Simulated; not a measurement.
Values are calculated unless marked as measured or tabulated.
The ruthenium ion Ru4+, configuration [Kr] 4d4.

Level of theory: scalar-relativistic Kohn-Sham, r2SCAN, spin-polarised, spherical densities, finite nucleus; open shells are filled with parallel spins first (spin-orbit coupling, left out, can overturn this in heavy ions); meta-GGA in the generalised Kohn-Sham scheme; Fermi nuclear charge, rms radius 4.4809 fm (a radial shooting solver on a logarithmic mesh with Libxc functionals).

Energy parts (eV):
part                       energy
total                 -123207.609
kinetic                127417.354
electron-nucleus      -295138.451
Hartree                 48116.412
exchange-correlation    -3602.925

Orbitals (lengths in bohr, moments of r in powers of bohr):
| orbital | occ. | eigenvalue (eV) | <r> | <r^4> | <r^2> |
|---|---|---|---|---|---|
| 1s down | 1 | -22035.63 | 0.03344 | 5.922e-06 | 0.001510 |
| 1s up | 1 | -22035.60 | 0.03344 | 5.922e-06 | 0.001510 |
| 2s up | 1 | -3226.985 | 0.1456 | 0.001076 | 0.02499 |
| 2s down | 1 | -3225.937 | 0.1456 | 0.001076 | 0.02499 |
| 2p up | 3 | -2892.866 | 0.1270 | 0.0007727 | 0.01970 |
| 2p down | 3 | -2892.105 | 0.1270 | 0.0007721 | 0.01969 |
| 3s up | 1 | -616.9914 | 0.4016 | 0.05258 | 0.1846 |
| 3s down | 1 | -616.7002 | 0.4016 | 0.05252 | 0.1846 |
| 3p up | 3 | -506.2867 | 0.4022 | 0.05742 | 0.1881 |
| 3p down | 3 | -505.8823 | 0.4023 | 0.05728 | 0.1881 |
| 3d up | 5 | -328.8369 | 0.3839 | 0.05954 | 0.1765 |
| 3d down | 5 | -328.0131 | 0.3839 | 0.05919 | 0.1763 |
| 4s up | 1 | -131.0416 | 1.009 | 1.955 | 1.149 |
| 4s down | 1 | -126.7224 | 1.003 | 1.921 | 1.137 |
| 4p up | 3 | -99.6716 | 1.099 | 2.873 | 1.373 |
| 4p down | 3 | -95.0123 | 1.092 | 2.824 | 1.357 |
| 4d up | 4 | -53.7191 | 1.358 | 7.609 | 2.140 |
| 4d down | 0 | -48.5069 | 1.354 | 7.820 | 2.140 |
| 5s up | 0 | -39.1353 | 2.338 | 53.10 | 6.112 |
| 5s down | 0 | -34.8724 | 2.451 | 65.84 | 6.744 |
| 5p up | 0 | -30.9620 | 2.675 | 91.68 | 8.010 |

The highest occupied level is 4d up at -53.719 eV. The electron density at the nucleus is 1.124e+05 e/bohr^3 (large components only). For comparison, the ionisation energy in NIST's Atomic Spectra Database is 59 eV (theoretical). In exact Kohn-Sham theory the highest level is minus the ionisation energy, but local and semilocal functionals leave it too shallow, through self-interaction and a potential that decays too fast; potentials with the right tail come closer.

Time and hardware: the run behind this took 0.2 s of wall time on one thread (processor not recorded).
